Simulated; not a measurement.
`FBSCF` + H₂ → fluoromethane + `FBS` at 500 K and 1 bar (hydrogenolysis of a C–S bond).

Program: an electronic-structure code. Geometries: PBE0-D4/def2-TZVP. ΔE: electronic, gas phase. CBS: MP2 limit from def2 TZ/QZ plus the TZ coupled-cluster correction, frozen cores. This one scheme is used for every species. Each species was taken in one conformer, which may not be the lowest.

| species | CCSD(T)/CBS energy (Eh) | H − E (kJ/mol) | S (J/(mol·K)) |
| --- | --- | --- | --- |
| `FBSCF` | -662.07604 | 163.7 | 376.8 |
| H₂ | -1.17544 | 41.0 | 145.5 |
| `CF` | -139.63461 | 122.2 | 244.8 |
| `FBS` | -523.64132 | 91.2 | 300.8 |

H − E and S are ideal-gas, rigid-rotor, harmonic terms from PBE0-D4/def2-TZVP, for one conformer and one mirror image of each species. For small species the MP2-based limit differs from directly extrapolated CCSD(T) by up to some mEh (0.8 for H₂); such offsets cancel only in part. 1 Eh = 2625.50 kJ/mol, R = 8.31446 J/(mol·K).

By hand: ΔE, ΔH, ΔS and ΔG.

ΔE = (-139.63461) + (-523.64132) − (-662.07604) − (-1.17544) = -0.02445 Eh = -64.2 kJ/mol. Δ(H − E) = 122.2 + 91.2 − 163.7 − 41.0 = 8.7, so ΔH = -55.5 kJ/mol. ΔS = 244.8 + 300.8 − 376.8 − 145.5 = 23.3 J/(mol·K). ΔG = -55.5 − 500 × (23.3)/1000 = -67.2 kJ/mol.

By hand: the equilibrium constant, and the temperature at which ΔG would vanish if ΔH and ΔS stayed fixed.

log₁₀ K = −ΔG/(RT ln 10) = 7.0. ΔH and −TΔS have one sign here, so there is no such temperature.

ΔH outweighs TΔS. A doubt of 5 kJ/mol in ΔE shifts log₁₀ K by 0.5 here. Other conformers and mirror images would add mixing entropy, several J/(mol·K) or more a flexible species. Modes under 60 cm⁻¹, often nearly free rotors, make the harmonic entropy too high. These are equilibria of isolated gas molecules and say nothing of rates. Largest T1 diagnostic: 0.014 (customary marks: 0.02 for closed shells, 0.045 for open ones).

Wall times of runs on species here (2 to 8 atoms): PBE0-D4/def2-TZVP relaxation (4 runs), 0.15 to 39 s each; PBE0-D4/def2-TZVP vibrational analysis (4 runs), 0.15 s to 2.3 min each. They ran on 2 threads of Arm Neoverse V1 (where recorded). Some hosts were shared, so the times are rough. The program was a development build.
